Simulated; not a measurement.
Ideal-gas functions of C2H4F2Si (`FC1(F)C[SiH2]1`) at 800 K and 1 bar, from a frequency run at PBE0-D4/def2-TZVP.

Molar mass 94.14 g/mol, point group Cs (symmetry number 1), electronic degeneracy 1, moments of inertia 82.028, 154.533, 173.804 u Å². Harmonic wavenumbers (cm⁻¹, unscaled): 162, 335, 373, 446, 490, 543, 617, 644, 707, 781, 890, 945, 951, 1010, 1209, 1280, 1395, 2263, 2291, 3131, 3221.

Use S(trans) = R[1.5 ln M + 2.5 ln T − 1.1517]; rotational temperatures θ = 24.2544 K / I; S(rot) = R[ln(√π/σ · √(T³/θAθBθC)) + 1.5]; for each mode x = 1.438777 ν̃/T, S = R[x/(eˣ − 1) − ln(1 − e⁻ˣ)] and H = RT x/(eˣ − 1); 1 cm⁻¹ = 0.0119627 kJ/mol; R = 8.31446 J/(mol·K).

**Question.** By hand: the entropy, in J/(mol·K).

**Answer.** Translation 186.1. Rotation: θ = 0.2957, 0.157, 0.1396 K, giving 121.5. Vibration, mode by mode: 18.60, 12.65, 11.79, 10.37, 9.63, 8.83, 7.86, 7.54, 6.86, 6.14, 5.24, 4.84, 4.80, 4.41, 3.32, 3.00, 2.55, 0.73, 0.70, 0.20, 0.17, in all 130.2. Electronic 0.0. Sum 437.8 J/(mol·K).

**Question.** By hand: H − E and G − E in kJ/mol, counted from the electronic energy.

**Answer.** Zero-point energy ½ × 23684 × 0.0119627 = 141.7; thermal vibration 57.4; translation, rotation and pV give 4 RT = 26.6. H − E = 225.7 kJ/mol, and G − E = 225.7 − 800 × 437.8/1000 = -124.5 kJ/mol.

Vibration gives 30 % of the entropy.

Wall times of runs on this molecule (9 atoms): PBE0-D4/def2-TZVP relaxation, 39 s; PBE0-D4/def2-TZVP vibrational analysis, 3.2 min. They ran on 2 threads of Arm Neoverse V2. The hosts were shared, so the times are rough. The program was a development build.
